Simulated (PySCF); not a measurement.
Order these species by their calculated properties.

All species are isolated and taken at one optimised geometry (atoms past krypton carry core potentials, spin–orbit coupling is left out). Electronic properties by PySCF.

Task: Rank by static isotropic polarisability, highest first (wB97X-D/def2-SVPD at PBE0-D3(BJ)/def2-SVP geometries).
A. `[SiH3]CP1CCOCC1`
B. `[SiH3]N1CC[C@@H](B(Cl)Cl)C1`
C. `[H][Si]([H])([H])N(CC)CC`
D. `CC#[N]->[Sn]([F])([F])([F])([F])<-[N]#CC`

Result: B (118.8 au), A (115.7 au), D (94.0 au), C (86.0 au).

Task: By how much do the two ends of that ranking differ?

Result: By 32.8 au, between `[SiH3]N1CC[C@@H](B(Cl)Cl)C1` and `[H][Si]([H])([H])N(CC)CC`.

Task: Rank by lowest triplet excitation (Tamm–Dancoff), highest first (TDA wB97X-D/def2-SVPD at PBE0-D3(BJ)/def2-SVP geometries).
A. `N1([SiH3])C[C@H](B(Cl)Cl)CC1`
B. `C1P(C[SiH3])CCOC1`
C. `C=[CH][Cu]<-[C-]#[N+]C`
D. `CCN([SiH3])CC`
E. `CC#[N]->[Sn]([F])([F])([F])([F])<-[N]#CC`

Result: E (6.28 eV), D (5.73 eV), B (5.48 eV), A (4.95 eV), C (3.71 eV).

Task: By how much do the two ends of that ranking differ?

Result: By 2.57 eV, between `CC#[N]->[Sn]([F])([F])([F])([F])<-[N]#CC` and `C=[CH][Cu]<-[C-]#[N+]C`.

Task: Rank by HOMO–LUMO gap, highest first (wB97X-D/def2-SVPD at PBE0-D3(BJ)/def2-SVP geometries).
A. `CC#[N]->[Sn]([F])([F])([F])([F])<-[N]#CC`
B. `C=[CH][Cu]<-[C-]#[N+]C`
C. `[SiH3]CP1CCOCC1`
D. `CCN([SiH3])CC`
E. `[SiH3]N1CC[C@@H](B(Cl)Cl)C1`

Result: A (11.99 eV), C (10.46 eV), D (10.21 eV), E (8.97 eV), B (8.29 eV).

Task: By how much do the two ends of that ranking differ?

Result: By 3.70 eV, between `CC#[N]->[Sn]([F])([F])([F])([F])<-[N]#CC` and `C=[CH][Cu]<-[C-]#[N+]C`.

Task: Rank by HOMO energy, lowest first (wB97X-D/def2-SVPD at PBE0-D3(BJ)/def2-SVP geometries).
A. `CC#[N]->[Sn]([F])([F])([F])([F])<-[N]#CC`
B. `C=[CH][Cu]<-[C-]#[N+]C`
C. `C(C)N(CC)[SiH3]`
D. `[SiH3]N1CC[C@@H](B(Cl)Cl)C1`

Result: A (-11.84 eV), D (-8.41 eV), C (-8.11 eV), B (-7.66 eV).

Task: Rank by lowest singlet excitation, highest first (TDDFT wB97X-D/def2-SVPD at PBE0-D3(BJ)/def2-SVP geometries).
A. `[SiH3]N1CC[C@@H](B(Cl)Cl)C1`
B. `C=[CH][Cu]<-[C-]#[N+]C`
C. `[SiH3]CP1CCOCC1`
D. `[H][Si]([H])([H])N(CC)CC`
E. `CC#[N]->[Sn]([F])([F])([F])([F])<-[N]#CC`

Result: E (7.09 eV), C (6.40 eV), D (5.91 eV), A (5.15 eV), B (3.98 eV).

Timing: 5 timed runs behind this (TDDFT wB97X-D/def2-SVPD; inputs of 12 to 21 atoms) took 71 s to 5.2 min of wall time each (median 3.2 min), on one thread of various AMD EPYC, Arm Neoverse and Intel Xeon processors. The hosts were shared, so the times are rough.
